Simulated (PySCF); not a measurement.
HLiO, charge +1, doublet, at a GFN2-xTB geometry (such geometries of metal compounds can be far from the true shape) (a state made from the parent by changing its charge; the spin is typed, not shown lowest).

The PySCF input:
```python
from pyscf import gto, scf, dft

mol = gto.Mole()
mol.atom = '''
    Li   -0.00000000   -0.00000000   -1.42494255
    O     0.00000000    0.00000000    0.36662930
    H     0.00000000    0.00000000    1.34179325
'''
mol.basis = 'aug-cc-pvdz'
mol.charge = 1
mol.spin = 1
mol.verbose = 4
mol.build()

mf = dft.UKS(mol)
mf.xc = 'scan'
mf.kernel()
```

Estimate the total energy that PySCF with SCAN/aug-cc-pVDZ returns for this input.

-83.0365 Eh

Estimate the nuclear repulsion energy that SCAN/aug-cc-pVDZ returns for this input.

12.0039 Eh

Estimate the Mulliken (on the basis functions themselves) charges in atom order that SCAN/aug-cc-pVDZ returns for this input.

Li1 0.80, O2 -0.09, H3 0.29

Predict the <S^2> from SCAN/aug-cc-pVDZ.

0.754

These values belong to the state on which the SCF converged, which isn't shown to be the lowest.
